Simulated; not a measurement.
Input (RPA@PBE/def2-QZVPP): A basis named .json is the Basis Set Exchange file of that set.

Input:
```yaml
crystal:
  periodic: [false, false, false]
  atoms:
    - {symbol: Ca, position_ang: [-0.00000000, -0.00000000, -1.07099997]}
    - {symbol: Cl, position_ang: [0.00000000, 0.00000000, 1.25999996]}
basis:
  gaussian:
    orbitals: def2-QZVPP.json
hamiltonian:
  xc: pbe
total_charge: 1
magnetization: {spin_polarized: false}
correlation: {method: rpa, electrons: outside_noble_gas}
```

End of the output:

```
WARN dft: RAYON_NUM_THREADS=1 ignored (pool sized by the plan → 1); use --threads N
Functional definition: PBE
integrals: 0.13 GiB planned
856 factors; integrals over basis functions are off by at most 1.3e-3 eV
mean field: 0.57 GiB planned
mean field evaluation 1: about -30937.4129 eV, gradient 6.0e1 eV
mean field evaluation 2: about -30937.4133 eV, gradient 6.0e1 eV
mean field evaluation 4: about -30944.2075 eV, gradient 3.7e1 eV
mean field evaluation 8: about -30946.6124 eV, gradient 8.4e-2 eV
mean field evaluation 16: about -30946.6111 eV, gradient 1.9e-6 eV
mean field evaluation 32: about -30852.1529 eV, gradient 1.1e2 eV
mean field -30946.61110117 eV, -1137.2669816015 hartree, gradient 4.9e-6 eV, S^2 0.000000; 0 other end points of the search recorded, 0 dependent functions left out
14 core orbitals not correlated
reference -30915.83584498 eV, -1136.1360117970 hartree; 4, 4 occupied and 122, 122 virtual orbitals, 856 factors
Total energy: -30926.30279318 eV, -1136.5206650484 hartree
```
